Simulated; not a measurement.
Ionisation ladder of actinium, from Ac to Ac21+. Each ion is in the ground configuration listed by NIST, and IE = E(next ion) - E(this ion). Method: scalar-relativistic Kohn-Sham, LDA (Slater exchange, VWN5 correlation), spin-polarised, spherical densities, finite nucleus; open shells are filled with parallel spins first (spin-orbit coupling, left out, can overturn this in heavy ions); Fermi nuclear charge, rms radius 5.6697 fm; computed with a radial shooting solver on a logarithmic mesh with Libxc functionals.

species       configuration  E (hartree)  IE, Delta-SCF (eV)  <r> HOMO (bohr)  IE, NIST (eV)       kind  error (eV)
Ac             [Rn] 6d1 7s2  -25678.4989               5.372             3.51          5.380       exp.      -0.009
Ac+                [Rn] 7s2  -25678.3015              12.004             3.91          11.75  semi-emp.      +0.254
Ac2+               [Rn] 7s1  -25677.8603              17.934             3.66          17.44  semi-emp.      +0.498
Ac3+                   [Rn]  -25677.2013              46.882             1.92             45  semi-emp.      +2.082
Ac4+               [Hg] 6p5  -25675.4784              57.995             1.87             55     theory      +2.995
Ac5+               [Hg] 6p4  -25673.3471              69.376             1.82             67     theory      +2.376
Ac6+               [Hg] 6p3  -25670.7976              83.876             1.78             79     theory      +4.876
Ac7+               [Hg] 6p2  -25667.7152              96.294             1.74             99     theory      -2.606
Ac8+               [Hg] 6p1  -25664.1764              108.84             1.70            114     theory        -5.1
Ac9+                   [Hg]  -25660.1765              148.46             1.46            144     theory        +4.6
Ac10+    [Xe] 4f14 5d10 6s1  -25654.7207              164.53             1.44            161     theory        +3.4
Ac11+        [Xe] 4f14 5d10  -25648.6744              236.55            0.927            233     theory        +3.6
Ac12+         [Xe] 4f14 5d9  -25639.9813              259.83            0.914            255     theory        +4.8
Ac13+         [Xe] 4f14 5d8  -25630.4327              283.53            0.902            279     theory        +4.5
Ac14+         [Xe] 4f14 5d7  -25620.0130              307.62            0.890            305     theory        +2.6
Ac15+         [Xe] 4f14 5d6  -25608.7083              332.02            0.878            330     theory        +2.0
Ac16+         [Xe] 4f14 5d5  -25596.5067              363.07            0.867            355     theory        +8.1
Ac17+         [Xe] 4f14 5d4  -25583.1639              388.85            0.856            390     theory        -1.1
Ac18+         [Xe] 4f14 5d3  -25568.8738              414.98            0.846            416     theory        -1.0
Ac19+         [Xe] 4f14 5d2  -25553.6234              441.43            0.836            444     theory        -2.6
Ac20+         [Xe] 4f14 5d1  -25537.4012              468.14            0.827            470     theory        -1.9
Ac21+             [Xe] 4f14  -25520.1974              606.33            0.742            610     theory        -3.7

Reference values: NIST Atomic Spectra Database (exp. = measured, semi-emp. = semi-empirical, theory = theoretical value adopted there). Errors are taken from the NIST values before rounding. The ionisation energy per charge of the ion left behind rises most, in proportion, at Ac3+ ([Rn]), from 5.978 to 11.720 eV. Against the entries that are not theoretical the mean signed error is +2.4 % and the largest +4.6 %. Open shells are spherical and high-spin; term and fine-structure splittings are not resolved. Spin-orbit splitting is averaged out at the scalar-relativistic level.

Cost: 23 timed runs behind this took 0.22 to 4.2 s of wall time each (median 0.24 s), on one thread (processor not recorded).
